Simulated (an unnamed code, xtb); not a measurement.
**Isomers of C5H9BN2 in order of energy**

8 gas-phase structures of C5H9BN2, from a drawn sample of its isomers (lower ones may exist). Each was relaxed with GFN2-xTB; where two conformers were screened, the lower at r2SCAN-D4/def2-SVP//GFN2-xTB is listed:

A. `C=C1C=CB(N)NC1`, a singlet
B. `N[BH2-][n+]1ccccc1`, a singlet
C. `C#CC1(NBN)CC1`, a singlet
D. `C#CCN1BNCC1`, a singlet
E. `CC#CB1NCCN1`, a singlet
F. `C#C[C@@H]1C[C@H]1NBN`, a singlet
G. a singlet given by its coordinates
H. `C#CCB1NCCN1`, a singlet

G (Å):

```xyz
17

C    -3.2399   -0.8074   -0.7851
C    -1.9987   -1.1481   -0.4974
C    -1.2768   -0.7417    0.7546
C     2.5369    0.3118    0.3069
C     2.1964    1.4385   -0.5052
B     1.2522   -0.5348    0.7706
N    -0.0104   -0.1067    0.4439
N     1.8723    2.3292   -1.1491
H    -3.7217   -1.1211   -1.6950
H    -3.8327   -0.2073   -0.1141
H    -1.4131   -1.7469   -1.1819
H    -1.0689   -1.6286    1.3607
H    -1.9036   -0.0590    1.3404
H    -0.1392    0.7336   -0.1065
H     1.3997   -1.5137    1.3979
H     3.0831    0.6697    1.1841
H     3.2246   -0.3239   -0.2576
```

Close contacts (Å): C1–C2 1.32, C2–C3 1.50, C3–N7 1.45, C4–C5 1.43, C4–B6 1.61, C5–N8 1.15, B6–N7 1.37, C1–H9 1.08, C1–H10 1.08, C2–H11 1.08, C3–H12 1.09, C3–H13 1.10, C4–H16 1.09, C4–H17 1.09, B6–H15 1.17, N7–H14 1.01.

Task: Which do you expect lowest at r2SCAN-D4/def2-SVP//GFN2-xTB, and how would the others follow?

Result: Calculated order at r2SCAN-D4/def2-SVP//GFN2-xTB: A (0.0), E (20.8), B (25.4), H (33.1), G (38.7), D (48.9), F (52.0), C (53.4) kcal/mol.

Energies above the lowest of each column, in kcal/mol; the last columns are at r2SCAN-D4/def2-SVP geometries and were run for some of them only (a dash: not run or not comparable):

| structure | GFN2-xTB | HF/STO-3G | r2SCAN-D4/def2-SVP//GFN2-xTB | r2SCAN-D4/def2-SVP | CCSD(T)/def2-SVP + ΔMP2/def2-TZVPP |
| --- | --- | --- | --- | --- | --- |
| A | 0.0 | 6.5 | 0.0 | 0.0 | 0.0 |
| E | 4.9 | 0.0 | 20.8 | 20.1 | 18.6 |
| B | 2.7 | 40.9 | 25.4 | 23.6 | 23.8 |
| H | 13.9 | 14.0 | 33.1 | – | – |
| G | 24.8 | 33.8 | 38.7 | – | – |
| D | 7.4 | 24.1 | 48.9 | – | – |
| F | 26.0 | 58.8 | 52.0 | – | – |
| C | 26.4 | 59.6 | 53.4 | – | – |

CCSD(T)/def2-SVP + ΔMP2/def2-TZVPP puts A lowest of those it was run on; HF/STO-3G picks E. Flexible structures stand in one conformer each, not always the lowest. Frequencies (GFN2-xTB) were run for A, B, E alone. ΔMP2 is the change of the MP2 energy from the smaller to the larger basis.

Over these structures GFN2-xTB departs from r2SCAN-D4/def2-SVP//GFN2-xTB by 8.5 kcal/mol on average once a common shift is removed. The r2SCAN-D4/def2-SVP//GFN2-xTB energy: about 2.1 s on a shared host (unnamed code, xtb 6.7.1).

Hardware used for the timed runs behind this: 4 threads of Arm Neoverse V1. The machines were shared, and the unnamed code was a development build.
